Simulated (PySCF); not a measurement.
Ionisation energy of Am(72+) by level of theory

Am(72+) [Ar] 3d5 [3d3/2^4 3d5/2^1, M_J = 5/2] → Am(73+) [Ar] 3d4 [3d3/2^4, M_J = 0], as a difference of total energies. All numbers are calculated (PySCF 2.14, the two-component X2C-1e Hamiltonian, in an even-tempered Gaussian basis (15 s from 27 bohr⁻², ratio 2.8; 13 p from 35 bohr⁻², ratio 2.8; 8 d from 35 bohr⁻², ratio 2.8; 3 f from 110 bohr⁻², ratio 3)). Correlated levels: [Ne] frozen; the 72 highest virtual spinors dropped. "Screened" scales the spin-orbit matrix elements by Boettger's factors to mimic the two-electron term; Breit and QED terms are absent.

```json
{"method": "GHF (spin-free)", "ionisation energy (eV)": "9081.8"}
{"method": "GMP2 (spin-free)", "ionisation energy (eV)": "9081.8"}
{"method": "GHF (screened spin-orbit)", "ionisation energy (eV)": "8951.1"}
{"method": "GMP2 (screened spin-orbit)", "ionisation energy (eV)": "8951.0"}
```

Breit and QED terms and the two-electron picture change are absent.

The spin-free rows relax to the high-spin LS determinant and lack the spin-orbit shift.

The labels give the starting determinants; with spin-orbit coupling the two ends relaxed to ⟨J²⟩ = 8.75, ⟨L²⟩ = 7.33, ⟨S²⟩ = 2.66 and ⟨J²⟩ = 0.00, ⟨L²⟩ = 2.59, ⟨S²⟩ = 2.59.

For comparison: 8950 ± 70 eV (theoretical estimate listed by NIST; NIST Atomic Spectra Database, ionization energies).
